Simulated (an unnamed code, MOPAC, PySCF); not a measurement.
Species: (dimethylsilylamino)silylmethane, C$_{3}$H$_{13}$NSi$_{2}$, charge 0, multiplicity 1. SMILES: C[SiH2]N[SiH](C)C
Geometry: optimised at B3LYP-D3(BJ)/def2-TZVP (unnamed code).

Wanted: enthalpy of formation at 298 K, in kcal/mol. Terms: 6-311+G** with 5d, 6d on Na to Ar in the unnamed code; non-relativistic; six Cartesian d functions in 6-31G* and its kin unless marked 5d; no dispersion term unless named; frozen cores in correlated levels; spin-orbit terms left out; UHF or UKS for open shells. Basis-set limits of correlation are two-point, X^-3; Hartree-Fock from the larger set. [CCSD(T)-MP2]/basis is that difference in the basis named. Ab initio and DFT rows: single points at B3LYP-D3(BJ) geometries (unnamed code), with unscaled harmonic terms from B3LYP/6-31G* (unnamed code) at its own minima, enthalpies of formation by atomisation with measured atoms. Semi-empirical rows: MOPAC heats of formation at their own minima for 298 K.

Coupled cluster (unnamed code) is a level with limits of its own, used here on species with T1 under 0.025 (0.045 for open shells) and stable references: RI-MP2/CBS(aug-cc-pV(T+d)Z,aug-cc-pV(Q+d)Z)+[CCSD(T)-MP2]/aug-cc-pV(T+d)Z.

Value to compare with, RI-MP2/CBS(aug-cc-pV(T+d)Z,aug-cc-pV(Q+d)Z)+[CCSD(T)-MP2]/aug-cc-pV(T+d)Z (unnamed code): -66.0 kcal/mol.

| level | program | enthalpy of formation at 298 K (kcal/mol) | difference |
|---|---|---|---|
| AM1 | MOPAC | -74.9 | -8.9 |
| PM3 | MOPAC | -69.3 | -3.3 |
| PBE/STO-3G | unnamed code | -461.8 | -395.8 |
| BP86/def2-SVP | PySCF | -80.4 | -14.4 |
| B3LYP/6-31G* | unnamed code | -32.7 | 33.3 |
| B3LYP/6-311+G** | unnamed code | -31.9 | 34.1 |
| MP2/6-311+G** | unnamed code | 29.6 | 95.6 |
| B3LYP-D3(BJ)/def2-TZVPD | unnamed code + dftd3 | -66.0 | 0.0 |
| PBE0/def2-TZVPD | unnamed code | -49.3 | 16.7 |

Among the 7 habitual levels, PBE/STO-3G lies farthest from RI-MP2/CBS(aug-cc-pV(T+d)Z,aug-cc-pV(Q+d)Z)+[CCSD(T)-MP2]/aug-cc-pV(T+d)Z (unnamed code) (-395.8 kcal/mol) and PM3 nearest (-3.3); 3 of 7 lie above it, and their mean absolute difference is 83.6 kcal/mol, the median 33.3. One case shows no general order.

The levels are drawn from those run, B3LYP/6-31G* more often than the rest, none by its result; left out are runs that failed, that the program found above a lower state of the same kind, or whose <S^2> lies over 0.5 above the pure value.
